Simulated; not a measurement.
Reactions of `C[CH]([AlH2])B(O)Cl`.

Gas-phase electronic energies from the program, PBE0-D4/def2-TZVP geometries. CBS: MP2 limit from def2 TZ/QZ plus the TZ coupled-cluster correction, frozen cores. This one scheme is used for every species, atoms too. Functionals use def2-TZVPP. No spin–orbit coupling; open shells (•) take unrestricted orbitals. Spin–orbit coupling would lower the free atoms: a little for Al, B, C, Cl, O. One conformer a species, not always the lowest. Close contacts that the SMILES don't draw, and that count in the energies: Cl···Al 2.56 Å in `C[CH]([AlH2])B(O)Cl`.

| reaction | CCSD(T)/CBS(def2) (kJ/mol) |
| --- | --- |
| `C[CH]([AlH2])B(O)Cl` + NH₃ → `NB(O)Cl` + `C[CH2][AlH2]` | -65 |
| `C[CH]([AlH2])B(O)Cl` + CH₃SH → `CSB(O)Cl` + `C[CH2][AlH2]` | ? |
| `C[CH]([AlH2])B(O)Cl` + H₂O → `OB(O)Cl` + `C[CH2][AlH2]` | -79 |
| `C[CH]([AlH2])B(O)Cl` + H₂S → `OB(S)Cl` + `C[CH2][AlH2]` | -20 |
| `C[CH]([AlH2])B(O)Cl` + `COCO` → `COB(O)Cl` + `C[CH]([AlH2])CO` | ? |
| `C[CH]([AlH2])B(O)Cl` + `CC` → `CC[CH](C)[AlH2]` + `OBCl` | 84 |
| `C[CH]([AlH2])B(O)Cl` + HCl → `OB(Cl)Cl` + `C[CH2][AlH2]` | -33 |
| `C[CH]([AlH2])B(O)Cl` + H₂ → `C[CH2][AlH2]` + `OBCl` | 19 |
| `C[CH]([AlH2])B(O)Cl` → Al• + B• + 2 C• + Cl• + 7 H• + O• | ? |

**Question.** Fill in the missing values. (An estimate is asked.)

**Answer.** Computed: `C[CH]([AlH2])B(O)Cl` + CH₃SH → `CSB(O)Cl` + `C[CH2][AlH2]`: -27.9 kJ/mol; `C[CH]([AlH2])B(O)Cl` + `COCO` → `COB(O)Cl` + `C[CH]([AlH2])CO`: -84.9 kJ/mol; `C[CH]([AlH2])B(O)Cl` → Al• + B• + 2 C• + Cl• + 7 H• + O•: +4834.5 kJ/mol.

Largest T1 diagnostic: 0.018, for Al•.

Wall times of runs on species here (2 to 16 atoms): PBE0-D4/def2-TZVPP single point (19 runs), 0.05 to 10 s each on 2 to 4 threads, plus one NVIDIA H100 GPU for one of the runs; PBE0-D4/def2-TZVP vibrational analysis (13 runs), 0.15 s to 4 min each on 2 to 4 threads. They ran on various AMD EPYC, Arm Neoverse and Intel Xeon processors (where recorded). Some hosts and some GPUs were shared with other jobs. The program was a development build.
